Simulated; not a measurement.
Reactions of C$_{2}$H$_{5}$GeN (`NC#[C][GeH3]`).

Gas-phase electronic energies from the program, PBE0-D4/def2-TZVP geometries. CCSD(T)/CBS adds triple-zeta CCSD(T) − MP2 to the extrapolated MP2 energy (def2 sets, frozen cores). This one scheme is used for every species. Double bonds are as drawn, so ΔE can hold a change between cis and trans. DFT in def2-TZVPP. B3LYP here is the variant with VWN-RPA as its local correlation; programs differ in this. For Ga, Ge outer-core shells are correlated without core-valence functions, which leaves a few kJ/mol of doubt a bond. Scalar relativity is left out up to krypton. One conformer a species, not always the lowest.

```
                                                          reaction  CCSD(T)/CBS(def2) (kcal/mol)
                                 `NC#[C][GeH3]` → `[GeH3][N]1C=C1`                          47.8
            `NC#[C][GeH3]` + `[OH][GeH3]` → `NC#C[O][GeH3]` + GeH₄                          29.5
                            `NC#[C][GeH3]` → `[CH]1=N[CH2][GeH2]1`                          -3.9
                               `NC#[C][GeH3]` → `[CH3][GeH2][C]#N`                             ?
                             `NC#[C][GeH3]` → `N=[C]1[CH2][GeH2]1`                          10.4
                               `NC#[C][GeH3]` + H₂ → `C#CN` + GeH₄                             ?
                               `NC#[C][GeH3]` → `C#[C][GeH2][NH2]`                         -14.7
        `NC#[C][GeH3]` + `[Cl][GaH2]` → `[Cl][GaH][GeH3]` + `C#CN`                          -4.9
`NC#[C][GeH3]` + `F/C=C/[SiH3]` → `F/C=[CH]/[GeH3]` + `NC#C[SiH3]`                             ?
                                `NC#[C][GeH3]` → `[GeH3][CH]1C=N1`                          16.2
```

(1) Fill in the missing values. (An estimate is asked.)

Largest T1 diagnostic: 0.013, for `N=[C]1[CH2][GeH2]1`.

Answers

(1) The calculation gave: `NC#[C][GeH3]` → `[CH3][GeH2][C]#N`: -42.8 kcal/mol; `NC#[C][GeH3]` + H₂ → `C#CN` + GeH₄: +0.7 kcal/mol; `NC#[C][GeH3]` + `F/C=C/[SiH3]` → `F/C=[CH]/[GeH3]` + `NC#C[SiH3]`: -2.0 kcal/mol.

Wall times of runs on species here (2 to 10 atoms): PBE0-D4/def2-TZVPP single point (17 runs), 0.05 to 4.7 s each; PBE0-D4/def2-TZVP relaxation (17 runs), 0.15 to 54 s each; CCSD(T)/def2-TZVPP single point (17 runs), 0.1 s to 2.8 min each; PBE0-D4/def2-TZVP vibrational analysis (15 runs), 0.15 s to 4.5 min each. They ran on 2 to 4 threads of various AMD EPYC, Arm Neoverse and Intel Xeon processors (where recorded). Some hosts were shared, and the program was a development build.
